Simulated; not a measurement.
Consider the ligand exchange at a B–C bond: `BC=C=C=S` + `CCO` → `BOCC` + `C=C=C=S`.

Program: an electronic-structure code. Geometries: PBE0-D4/def2-TZVP. ΔE: electronic, gas phase. CCSD(T)/CBS is the MP2 limit (def2-TZVPP, def2-QZVPP) plus CCSD(T) − MP2 in def2-TZVPP, frozen cores. DFT in def2-TZVPP. HSE06 is defined as in plane-wave codes. One conformer a species, not always the lowest.

Task: Is it downhill or uphill in electronic energy at CCSD(T)/CBS, and by how much? (An estimate is asked.)

Result: Computed: Downhill: ΔE = -130.8 kJ/mol.

Task: What do these levels give: PBE0-D4, HSE06-D4, BHLYP, LC-ωPBE, CCSD(T)/def2-SVP, SCS-MP2/def2-TZVPP? (An estimate is asked.)

Result: Computed: PBE0-D4 -129.4, HSE06-D4 -129.2, BHLYP -134.5, LC-ωPBE -134.3, CCSD(T)/def2-SVP -148.2, SCS-MP2/def2-TZVPP -131.6 kJ/mol.

Largest T1 diagnostic among the species: 0.019.

Leaving LDA and LC-ωPBE aside and taking each functional with its dispersion term where it has one, the values, not all of them listed here, spread over 10.7 kJ/mol, from CAM-B3LYP-D4 to revPBE-D4. LDA lies −9.1 kJ/mol from PBE without D4. At CCSD(T), def2-SVP lies −17.5 kJ/mol from the extrapolated value and def2-TZVPP −1.6 kJ/mol.

Wall times of runs on species here (6 to 11 atoms): revPBE-D4/def2-TZVPP single point (4 runs), 1.4 to 2.5 s each; PBE0-D4/def2-TZVP vibrational analysis (4 runs), 55 s to 1.9 min each. They ran on 2 to 4 threads of Arm Neoverse V1 or Arm Neoverse V2 (where recorded). Some hosts were shared with other jobs. The program was a development build.
